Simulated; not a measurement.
Task: All-electron atom: At4+ in [Hg] 6p1 (the NIST ground configuration). Method: Dirac Kohn-Sham, PBE, spin-unpolarised, spherical densities, point nucleus; open shells fill j = l - 1/2 first; computed with a radial shooting solver on a logarithmic mesh with Libxc functionals. Some entries of the table are withheld. Estimate them.

orbital,occ.,eigenvalue (eV),<r> (bohr),<r^2> (bohr^2)
1s1/2,2,(1),0.01528,0.0003248
2s1/2,2,-17384.95,(2),0.004850
2p1/2,2,-16716.56,0.05196,0.003395
2p3/2,4,-14115.76,0.06126,0.004571
3s1/2,2,-4272.649,0.1652,0.03139
3p1/2,2,-3970.731,0.1559,0.02843
3p3/2,4,-3384.398,0.1728,0.03470
3d3/2,4,-2894.518,0.1498,0.02633
3d5/2,6,-2771.274,0.1548,0.02801
4s1/2,2,-1038.235,0.3630,0.1489
4p1/2,2,-905.8879,0.3632,0.1503
4p3/2,4,-759.4547,0.3982,0.1802
4d3/2,4,-545.4249,0.4000,0.1847
4d5/2,6,-518.1271,0.4110,0.1947
4f5/2,6,-239.2515,0.4148,0.2043
4f7/2,8,-232.7550,0.4207,0.2100
5s1/2,2,-227.4736,0.7889,0.6966
5p1/2,2,-180.2194,0.8341,0.7827
5p3/2,4,-150.3400,0.9190,0.9499
5d3/2,4,-83.0533,1.090,1.358
5d5/2,6,-79.0658,1.124,1.445
6s1/2,2,-57.4204,1.815,3.668
6p1/2,1,-45.1402,2.041,4.653
6p3/2,0,-40.5045,2.236,5.571

Result: 
(1) 1s1/2 eigenvalue (eV): -95800.79
(2) 2s1/2 <r> (bohr): 0.06355

Cost: the run behind this needed 0.25 s of wall time on one thread (processor not recorded).
